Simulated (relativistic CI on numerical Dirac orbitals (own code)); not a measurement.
## Calculated levels, Cf

Computed by Dirac-Coulomb-Breit CI, separate exchange-only KLI orbitals for each configuration, QED by a radiative potential, valence Slater integrals scaled by 0.85, P86 correlation estimate, and configurations built on the next ion tied to the tabulated ionisation energy (semi-empirical) (own radial code, finite nucleus).

Configuration list (outside the closed core [Rn]): 5f¹⁰7s², 5f⁹7s²6d, 5f¹⁰7s7p, 5f⁹7s²7p, 5f¹⁰7s7d, 5f¹⁰7s8s, 5f¹⁰7s8p, 5f¹⁰7s9s, 5f¹¹7s, 5f¹¹7g, 5f¹¹7p, 5f¹², 5f¹⁰8s², 5f⁸7s²8s². Levels of other configurations are missing.

The lowest level is 5f¹⁰7s² ⁵I8, with 77 % of that term; Hund's rules for 5f¹⁰7s² give ⁵I with J = 8, in agreement.

| No. | Configuration | Term | J | E (cm⁻¹) | % | Next component (%) | Landé g | jj configuration (%) |
| --- | --- | --- | --- | --- | --- | --- | --- | --- |
| 1 | 5f¹⁰7s² | ⁵I | 8 | 0.0 | 77 | 20 ³K | 1.218 | 5f7/2^4 (79) |
| 2 | 5f⁹7s²6d‡ | ⁷H° | 8 | 6961.6 | 52 | 22 ⁵I° | 1.306 | 5f7/2^3 6d3/2 (43) |
| 3 | 5f⁹7s²6d‡ | ⁷H° | 7 | 7563.3 | 32 | 24 ⁷G° | 1.306 | 5f7/2^3 6d3/2 (57) |
| 4 | 5f¹⁰7s² | ⁵I | 7 | 8971.4 | 89 | 9 ³K | 1.161 | 5f5/2^5 5f7/2^5 (87) |
| 5 | 5f⁹7s²6d‡ | ⁷I° | 9 | 9435.2 | 61 | 23 ⁵K° | 1.282 | 5f7/2^3 6d5/2 (33) |
| 6 | 5f⁹7s²6d‡ | ⁷F° | 6 | 9756.2 | 33 | 20 ⁷G° | 1.361 | 5f7/2^3 6d3/2 (57) |
| 7 | 5f¹⁰7s² | ³G | 5 | 10261.1 | 40 | 28 ⁵F | 1.195 | 5f7/2^4 (85) |
| 8 | 5f¹⁰7s² | ⁵I | 6 | 11878.0 | 56 | 30 ³H | 1.112 | 5f7/2^4 (41) |
| 9 | 5f¹⁰7s² | ³D | 2 | 12463.9 | 27 | 25 ³P | 1.290 | 5f7/2^4 (92) |
| 10 | 5f⁹7s²6d‡ | ⁷K° | 10 | 12722.5 | 69 | 24 ⁵L° | 1.262 | 5f7/2^3 6d5/2 (62) |
| 11 | 5f⁹7s²6d‡ | ⁵I° | 8 | 13018.8 | 34 | 21 ⁷H° | 1.235 | 5f7/2^3 6d5/2 (33) |
| 12 | 5f⁹7s²6d‡ | ⁷F° | 6 | 13361.3 | 28 | 26 ⁷H° | 1.305 | 5f7/2^3 6d5/2 (32) |
| 13 | 5f⁹7s²6d‡ | ⁵K° | 9 | 13644.7 | 50 | 18 ³L° | 1.192 | 5f7/2^3 6d3/2 (39) |
| 14 | 5f⁹7s²6d‡ | ⁷G° | 7 | 13903.2 | 42 | 19 ⁵H° | 1.301 | 5f7/2^3 6d5/2 (46) |
| 15 | 5f⁹7s²7p‡ | ⁷G | 7 | 14263.7 | 38 | 32 ⁵H | 1.317 | 5f7/2^3 7p1/2 (62) |
| 16 | 5f⁹7s²7p‡ | ⁵I | 8 | 14474.9 | 41 | 27 ⁷H | 1.258 | 5f7/2^3 7p1/2 (61) |
| 17 | 5f⁹7s²6d‡ | ⁷H° | 5 | 14736.9 | 31 | 13 ⁵G° | 1.254 | 5f7/2^3 6d3/2 (39) |
| 18 | 5f⁹7s²6d‡ | ⁷P° | 4 | 14768.8 | 22 | 18 ⁵D° | 1.380 | 5f7/2^3 6d3/2 (58) |
| 19 | 5f⁹7s²6d‡ | ⁷F° | 5 | 15231.0 | 37 | 16 ⁵G° | 1.373 | 5f5/2^5 5f7/2^4 6d3/2 (37) |
| 20 | 5f⁹7s²6d‡ | ⁵P° | 3 | 15275.1 | 22 | 18 ⁵D° | 1.485 | 5f7/2^3 6d3/2 (67) |
| 21 | 5f⁹7s²6d‡ | ⁷I° | 6 | 15631.5 | 22 | 16 ⁵H° | 1.191 | 5f7/2^3 6d3/2 (45) |
| 22 | 5f¹⁰7s² | ⁵I | 4 | 16210.4 | 24 | 20 ³H | 0.991 | 5f7/2^4 (53) |
| 23 | 5f⁹7s²6d‡ | ⁷I° | 7 | 16236.7 | 38 | 24 ⁵H° | 1.229 | 5f5/2^5 5f7/2^4 6d3/2 (40) |
| 24 | 5f¹⁰7s² | ⁵I | 5 | 16608.3 | 50 | 25 ⁵F | 1.064 | 5f5/2^5 5f7/2^5 (72) |
| 25 | 5f⁹7s²6d‡ | ⁷D° | 4 | 16888.1 | 21 | 18 ⁷F° | 1.481 | 5f7/2^3 6d3/2 (41) |
| 26 | 5f¹⁰7s² | ⁵F | 4 | 16982.9 | 39 | 19 ³F | 1.095 | 5f5/2^5 5f7/2^5 (47) |
| 27 | 5f⁹7s²6d‡ | ⁵G° | 6 | 17216.7 | 40 | 20 ³H° | 1.237 | 5f7/2^3 6d3/2 (32) |
| 28 | 5f¹⁰7s² | ³K | 8 | 17322.3 | 40 | 19 ⁵I | 1.096 | 5f5/2^5 5f7/2^5 (68) |
| 29 | 5f¹⁰7s7p | ⁷H° | 8 | 17454.5 | 37 | 18 ⁵I° | 1.288 | 5f7/2^4 7s 7p1/2 (59) |
| 30 | 5f⁹7s²6d‡ | ⁵F° | 5 | 17969.2 | 21 | 17 ⁷G° | 1.279 | 5f7/2^3 6d3/2 (51) |
| 31 | 5f⁹7s²6d‡ | ⁷H° | 7 | 18195.7 | 35 | 27 ⁵H° | 1.250 | 5f5/2^5 5f7/2^4 6d5/2 (24) |
| 32 | 5f⁹7s²6d‡ | ⁷I° | 8 | 18234.3 | 22 | 19 ⁵I° | 1.233 | 5f5/2^5 5f7/2^4 6d3/2 (24) |
| 33 | 5f⁹7s²6d‡ | ⁵G° | 6 | 18302.6 | 25 | 23 ⁷F° | 1.301 | 5f7/2^3 6d3/2 (32) |
| 34 | 5f⁹7s²6d‡ | ⁷H° | 4 | 18404.4 | 27 | 18 ⁷P° | 1.278 | 5f5/2^5 5f7/2^4 6d3/2 (32) |
| 35 | 5f¹⁰7s7p | ⁷I° | 9 | 18788.9 | 41 | 29 ⁵K° | 1.260 | 5f7/2^4 7s 7p1/2 (62) |
| 36 | 5f⁹7s²6d‡ | ⁷H° | 3 | 18789.9 | 31 | 17 ⁵G° | 1.090 | 5f5/2^5 5f7/2^4 6d3/2 (34) |
| 37 | 5f¹⁰7s² | ⁵G | 6 | 19194.7 | 60 | 23 ⁵I | 1.247 | 5f5/2^5 5f7/2^5 (42) |
| 38 | 5f⁹7s²6d‡ | ⁵D° | 0 | 19395.2 | 44 | 35 ³P° |  | 5f7/2^3 6d3/2 (79) |
| 39 | 5f⁹7s²6d‡ | ⁵G° | 6 | 19428.8 | 33 | 23 ⁷G° | 1.298 | 5f7/2^3 6d5/2 (57) |
| 40 | 5f⁹7s²6d‡ | ⁷D° | 5 | 19482.6 | 30 | 20 ⁵F° | 1.366 | 5f5/2^5 5f7/2^4 6d3/2 (30) |
| 41 | 5f⁹7s²6d‡ | ⁵I° | 7 | 19518.1 | 22 | 21 ⁵H° | 1.210 | 5f7/2^3 6d3/2 (27) |
| 42 | 5f⁹7s²6d‡ | ⁷H° | 8 | 19612.1 | 40 | 23 ⁵I° | 1.280 | 5f7/2^3 6d5/2 (41) |
| 43 | 5f¹⁰7s² | ⁵S | 2 | 19740.0 | 50 | 14 ⁵F | 1.557 | 5f5/2^5 5f7/2^5 (67) |
| 44 | 5f¹⁰7s7p | ⁵H° | 7 | 19881.8 | 20 | 17 ³I° | 1.202 | 5f7/2^4 7s 7p1/2 (53) |
| 45 | 5f⁹7s²6d‡ | ⁷H° | 2 | 19954.2 | 19 | 13 ⁵D° | 0.992 | 5f5/2^5 5f7/2^4 6d3/2 (35) |
| 46 | 5f¹⁰7s7p | ³K° | 8 | 20012.1 | 27 | 17 ⁵K° | 1.177 | 5f7/2^4 7s 7p1/2 (56) |
| 47 | 5f⁹7s²6d‡ | ⁵H° | 5 | 20150.1 | 21 | 20 ⁷I° | 1.152 | 5f5/2^5 5f7/2^4 6d3/2 (42) |
| 48 | 5f⁹7s²6d‡ | ⁵H° | 7 | 20523.3 | 26 | 26 ⁷H° | 1.268 | 5f7/2^3 6d5/2 (39) |
| 49 | 5f⁹7s²7p‡ | ⁵I | 8 | 20563.6 | 42 | 41 ⁷H | 1.277 | 5f7/2^3 7p3/2 (60) |
| 50 | 5f⁹7s²6d‡ | ⁷G° | 4 | 20618.8 | 23 | 22 ⁷F° | 1.289 | 5f5/2^5 5f7/2^4 6d3/2 (36) |
| 51 | 5f¹⁰7s² | ³G | 4 | 20682.6 | 27 | 25 ⁵G | 1.144 | 5f5/2^5 5f7/2^5 (58) |
| 52 | 5f⁹7s²6d‡ | ⁷H° | 2 | 20732.8 | 28 | 18 ⁵G° | 0.822 | 5f7/2^3 6d3/2 (27) |
| 53 | 5f⁹7s²6d‡ | ⁵F° | 5 | 20741.2 | 21 | 15 ⁵G° | 1.270 | 5f7/2^3 6d5/2 (33) |
| 54 | 5f¹⁰7s² | ⁵F | 3 | 20748.3 | 67 | 17 ³D | 1.237 | 5f5/2^5 5f7/2^5 (87) |
| 55 | 5f⁹7s²6d‡ | ⁵K° | 8 | 20758.9 | 35 | 20 ⁷K° | 1.197 | 5f5/2^5 5f7/2^4 6d3/2 (38) |
| 56 | 5f⁹7s²7p‡ | ⁷I | 9 | 20868.4 | 70 | 24 ⁵K | 1.292 | 5f7/2^3 7p3/2 (62) |
| 57 | 5f⁹7s²6d‡ | ⁷K° | 9 | 20944.7 | 61 | 18 ⁵K° | 1.229 | 5f5/2^5 5f7/2^4 6d5/2 (70) |
| 58 | 5f⁹7s²6d‡ | ⁷G° | 6 | 20944.9 | 24 | 23 ⁷F° | 1.298 | 5f5/2^5 5f7/2^4 6d5/2 (30) |
| 59 | 5f⁹7s²7p‡ | ⁵H | 7 | 20986.4 | 48 | 27 ⁷G | 1.284 | 5f7/2^3 7p3/2 (61) |
| 60 | 5f⁹7s²7p‡ | ⁵G | 6 | 21123.7 | 30 | 21 ⁷G | 1.274 | 5f7/2^3 7p3/2 (39) |
| 61 | 5f⁹7s²6d‡ | ⁵D° | 1 | 21426.5 | 23 | 19 ³P° | 1.337 | 5f7/2^3 6d3/2 (59) |
| 62 | 5f¹⁰7s² | ³D | 1 | 21445.5 | 44 | 43 ⁵F | 0.400 | 5f5/2^5 5f7/2^5 (92) |
| 63 | 5f⁹7s²6d‡ | ⁵F° | 5 | 21457.9 | 20 | 17 ⁷G° | 1.256 | 5f7/2^3 6d5/2 (28) |
| 64 | 5f⁹7s²6d‡ | ⁷P° | 3 | 21503.7 | 14 | 12 ⁵G° | 1.248 | 5f7/2^3 6d3/2 (25) |
| 65 | 5f⁹7s²6d‡ | ⁷G° | 7 | 21528.8 | 25 | 16 ⁷K° | 1.222 | 5f5/2^5 5f7/2^4 6d5/2 (33) |
| 66 | 5f⁹7s²7p‡ | ⁵F | 5 | 21644.1 | 19 | 18 ⁷D | 1.339 | 5f7/2^3 7p1/2 (48) |
| 67 | 5f⁹7s²6d‡ | ⁷G° | 6 | 21647.2 | 18 | 15 ⁵G° | 1.219 | 5f7/2^3 6d5/2 (26) |
| 68 | 5f⁹7s²7p‡ | ⁵D | 4 | 21705.9 | 27 | 16 ⁵F | 1.365 | 5f7/2^3 7p1/2 (70) |
| 69 | 5f⁹7s²7p‡ | ³G | 5 | 21844.8 | 23 | 21 ⁵G | 1.238 | 5f7/2^3 7p1/2 (69) |
| 70 | 5f¹⁰7s7p | ⁷K° | 10 | 21974.5 | 78 | 20 ⁵L° | 1.276 | 5f7/2^4 7s 7p3/2 (78) |

Energies count from the lowest computed level; ° marks odd parity. Filled j subshells are mostly left out of the jj labels. ‡ marks configurations that were not tied to measured data.

The mean weight of the leading LS term, summed over parents, in these 70 levels is 36 %, and that of the leading jj configuration (from the same eigenvectors) 50 %, so jj coupling describes them better and the LS labels are nominal.

Configurations that consist of the next ion and one excited electron were tied to the tabulated ionisation energy; Rydberg ones are usually within 1,000 to 3,000 cm⁻¹ and the lowest ones within about 6,000 (9,000 in d shells), while levels on excited terms of the next ion carry the error of that term, and the other configurations can be misplaced by 10,000 cm⁻¹ or more. Rates follow the energies as ν³ (E1, M1) or ν⁵ (E2), so rates, branching and lifetimes can be off by large factors. The fine structure of a lone outer electron comes out too small, for d and f at times inverted, and misplaced configurations move strength between like terms.

LS names give the leading component of a level, which can be under half, so a name can repeat, a term be missing and a line seem to break the LS rules.

Run time: the calculation behind this took 34 s of wall time on one thread (processor not recorded).
